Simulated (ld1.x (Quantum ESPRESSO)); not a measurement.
C: RRKJ pseudisation with PW91, non-relativistic reference atom.

ld1.x (Quantum ESPRESSO) 7.5 was run on this input:

```
&input
   title='C', zed=6., rel=0, dft='PW91', iswitch=3,
   config='[He] 2s1 2p3',
   nld=2, rlderiv=3.50, eminld=-3.0, emaxld=5.0, deld=0.02
 /
 &inputp
   pseudotype=2, tm=.false., lloc=0,
   nlcc=.true., rcore=1.15,
   file_pseudopw='C.UPF', file_wfcaegen='ae.wfc', file_wfcncgen='nc.wfc', file_beta='beta', file_chi='chi'
 /
2
2P  2  1   3.00   0.00  3.20  3.20  0.0
2S  1  0   1.00   0.00  1.25  1.25  0.0
 &test
   configts(1)='2s1 2p3'
 /
```

Command:

```bash
ld1.x < C.in > C.out
```

Resulting log (shortened: banner, matrices, multipoles, cross overlaps and the repeated all-electron block are left out):

```
Program LD1 v.7.5
     --------------------------- All-electron run ----------------------------

     C

     atomic number is  6.00
     dft =PW91   lsd =0 sic =0 latt =0  beta=0.20 tr2=1.0E-14
     Exchange-correlation= PW91
                           (   1   4   2   2   0   0   0)
     mesh =1073 r(mesh) = 100.30751 a.u. xmin = -7.00 dx = 0.01250
     1 Ry =  13.60569312 eV

     n l     nl                  e(Ry)          e(Ha)          e(eV)
     1 0     1S 1( 2.00)       -20.1764       -10.0882      -274.5133
     2 0     2S 1( 1.00)        -1.0457        -0.5228       -14.2269
     2 1     2P 1( 3.00)        -0.4238        -0.2119        -5.7661

     final scf error:  1.3E-15 reached in  35 iterations

     Etot =     -74.940270 Ry,     -37.470135 Ha,   -1019.614316 eV

     Ekin =      74.673713 Ry,      37.336856 Ha,    1015.987623 eV
     Encl =    -174.614742 Ry,     -87.307371 Ha,   -2375.754594 eV
     Eh   =      35.109388 Ry,      17.554694 Ha,     477.687562 eV
     Exc  =     -10.108629 Ry,      -5.054315 Ha,    -137.534906 eV

     normalization and overlap integrals

     s(1S/1S) =  1.000000  <r> =   0.2706  <r2> =    0.0992  r(max) =   0.1730
     s(2S/2S) =  1.000000  <r> =   1.5653  <r2> =    2.9644  r(max) =   1.2162
     s(2P/2P) =  1.000000  <r> =   1.7732  <r2> =    4.1206  r(max) =   1.2011

     ------------------------ End of All-electron run ------------------------

     --------------------- Generating NC pseudopotential ---------------------

      Generating local pot.: lloc=0, matching radius rcloc =   1.2500

      Computing core charge for nlcc:

       r > 1.16 : true rho core
       r < 1.16 : rho core = a sin(br)/r    a=   0.02  b=   2.47

      Integrated core pseudo-charge :   0.01

      Wfc   2P  rcut= 3.184  Estimated cut-off energy=       17.83 Ry
      This function has    0 nodes for 0 < r <    3.184

     ------------------- End of pseudopotential generation -------------------

     Computing logarithmic derivative in   3.49737
     Computing logarithmic derivative in   3.49737
     Computing the partial wave expansion
       no projector for channel:   0
     R is outside the sphere for l=    1 j= 0.00

     ---------------------- Testing the pseudopotential ----------------------

     C

     atomic number is  6.00   valence charge is  4.00
     dft =PW91   lsd =0 sic =0 latt =0  beta=0.20 tr2=1.0E-14
     mesh =1073 r(mesh) = 100.30751 xmin = -7.00 dx = 0.01250

     n l     nl             e AE (Ry)        e PS (Ry)    De AE-PS (Ry)
     1 0     2S   1( 1.00)       -1.04566       -1.04566        0.00000
     2 1     2P   1( 3.00)       -0.42380       -0.42380       -0.00000

     eps = 9.9E-15  iter =155

     Etot =     -74.940270 Ry,     -37.470135 Ha,   -1019.614316 eV
     Etotps =    -9.602432 Ry,      -4.801216 Ha,    -130.647746 eV

     Ekin =       5.950963 Ry,       2.975482 Ha,      80.966977 eV
     Encl =     -19.342474 Ry,      -9.671237 Ha,    -263.167764 eV
     Ehrt =       8.045801 Ry,       4.022901 Ha,     109.468700 eV
     Ecxc =      -2.665033 Ry,      -1.332516 Ha,     -36.259620 eV
     (Ecc =      -0.003180 Ry,      -0.001590 Ha,      -0.043265 eV)
     Epseu=      -1.591689 Ry,      -0.795845 Ha,     -21.656039 eV

     ---------------------- End of pseudopotential test ----------------------
```

Generation and configuration tests took about 2.8 s on one core of a shared server CPU.
